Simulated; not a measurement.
Reaction (hydrogenolysis of a C–B bond): `CBC(F)Cl` + H₂ → `FCCl` + `BC`

Calculated with an electronic-structure code (gas phase, PBE0-D4/def2-TZVP geometries, no zero-point term in ΔE). CBS: MP2 limit from def2 TZ/QZ plus the TZ coupled-cluster correction, frozen cores. This one scheme is used for every species. Functionals use def2-TZVPP. One conformer a species, not always the lowest. Close contacts that the SMILES don't draw, and that count in the energies: Cl···B 2.39 Å in `CBC(F)Cl`.

Question: Is it downhill or uphill in electronic energy at CCSD(T)/CBS, and by how much? (Estimate.)

Answer: The calculation gave: Downhill: ΔE = -3.4 kJ/mol.

Question: What do these levels give: PBE-D4, PBE0-D4, ωB97M-V, HF/CBS(def2), MP2/CBS(def2), CCSD/CBS(def2)? (Best estimate.)

Answer: the program gave: PBE-D4 9.5, PBE0-D4 0.0, ωB97M-V -1.5, HF/CBS(def2) -43.6, MP2/CBS(def2) 1.0, CCSD/CBS(def2) -11.4 kJ/mol.

Largest T1 diagnostic among the species: 0.012.

The D4 term adds +11.4 kJ/mol with B3LYP and +6.2 kJ/mol with PBE0; it sums over pairs of atoms, weighted by their polarisabilities, and B3LYP, whose exchange is more repulsive, gets the larger term. From PBE to PBE0 (25 % exact exchange), in def2-TZVPP and without D4, ΔE moves by −8.5 kJ/mol. In def2-TZVPP, CCSD(T) changes the Hartree–Fock value by +38.6 kJ/mol (the triples alone add +8.1 kJ/mol) and MP2 changes it by +43.0 kJ/mol.

B3LYP here is the variant with VWN-RPA as its local correlation; programs differ in this.

Wall-clock times of runs on species here (2 to 10 atoms): PBE0-D4/def2-TZVPP single point (4 runs), 0.05 to 1.9 s each; B97M-V/def2-TZVPP single point (3 runs), 0.15 to 3.1 s each; CCSD(T)/def2-TZVPP single point (4 runs), 0.1 to 85 s each; PBE0-D4/def2-TZVP relaxation (3 runs), 0.15 to 32 s each. They ran on 2 to 4 threads of Arm Neoverse V2 (where recorded). Some hosts were shared, so the times are rough. The program was a development build.
